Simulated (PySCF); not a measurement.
NICS in rings of unrelated molecules.

NICS is the negative of the GIAO shielding at a point without a nucleus: at the ring centre (0) and 1 Å above and below it (1); zz is the component along the ring normal. Level: GIAO PBE0/pcSseg-1 (PySCF, non-relativistic, gas phase) on the GFN2-xTB geometries, one conformer each. Atom numbers follow the mapped SMILES.

Question: Order these rings by mean NICS(1)zz, lowest (most negative) first (ppm).
A. ring C2–C3–P4–C5–P7 in `[CH3:1][c:2]1[cH:3][p-:4][c:5]([CH3:6])[p:7]1` (charge -1)
B. ring C5–C6–C7–C8–C10–C11 in `[CH3:1][P@@:2](=[O:3])([OH:4])[c:5]1[cH:6][cH:7][c:8]([Cl:9])[cH:10][cH:11]1`
C. ring C4–C5–C6 in `[O:1]=[CH:2][CH2:3][C:4]1=[CH:5][C@@H:6]1[C:7]([F:8])([F:9])[F:10]`
D. ring C3–C4–C5–C6–C7 in `[CH:1]#[C:2][C:3]1=[CH:4][CH:5]=[CH:6]/[C:7]1=[CH:8]/[CH3:9]`
E. ring C3–Si4–S5–C6–S7–C8 in `[CH3:1][S:2][C@@H:3]1[SiH2:4][S:5][CH2:6][S:7][C@@H:8]1[F:9]`
F. ring N4–C5–C6–C7–C8 in `[SiH3:1]/[CH:2]=[P:3]\[N:4]1[CH2:5][CH2:6][CH2:7][CH2:8]1`
G. ring N3–C4–C5–C6–C7–C8 in `[CH3:1][NH:2][N:3]1[CH2:4][CH2:5][CH2:6][CH2:7][CH2:8]1`

Answer: B (-26.9), A (-24.8), C (-18.6), D (-7.0), F (-5.2), G (2.1), E (5.6).

| SMILES | ring | NICS(0) | NICS(1) | NICS(1)zz | HOMA | rms pucker (Å) | ring atoms with four or more neighbours |
| --- | --- | --- | --- | --- | --- | --- | --- |
| C[P@@](=O)(O)c1ccc(Cl)cc1 | 6-membered carbocycle; formal bonds all aromatic | -9.1 | -11.2 | -26.9 | 1.00 | 0.00 | 0 |
| Cc1c[p-]c(C)p1 | 5-membered ring with 2 P; formal bonds all aromatic | -9.8 | -9.9 | -24.8 | 0.76 | 0.00 | 0 |
| O=CCC1=C[C@@H]1C(F)(F)F | 3-membered carbocycle; formal bonds 1 double, 2 single | -32.1 | -8.4 | -18.6 | – | 0.00 | 1 |
| C#CC1=CC=C/C1=C/C | 5-membered carbocycle; formal bonds 2 double, 3 single | -1.5 | -4.8 | -7.0 | 0.11 | 0.00 | 0 |
| [SiH3]/C=P\N1CCCC1 | 5-membered ring with N; formal bonds all single | -7.2 | -3.9 | -5.2 | – | 0.16 | 4 |
| CNN1CCCCC1 | 6-membered ring with N; formal bonds all single | -4.3 | -2.9 | 2.1 | – | 0.24 | 5 |
| CS[C@@H]1[SiH2]SCS[C@@H]1F | 6-membered ring with 2 S and Si; formal bonds all single | -2.2 | -1.7 | 5.6 | – | 0.32 | 4 |

NICS(0) gives another order. The isotropic NICS(1) gives the same order. HOMA uses Krygowski's 1993 parameters; it is left out where a ring has a four-coordinate atom, a triple bond, no multiple bond or a kind of bond without parameters. NICS(1) and NICS(1)zz are means over the two faces.

Time and hardware: 7 timed runs behind this (PBE0/pcSseg-1 NMR shielding; inputs of 14 to 22 atoms) took 19 s to 2.5 min of wall time each (median 85 s), on one thread of various Arm Neoverse processors (where recorded). Some hosts were shared with other jobs.
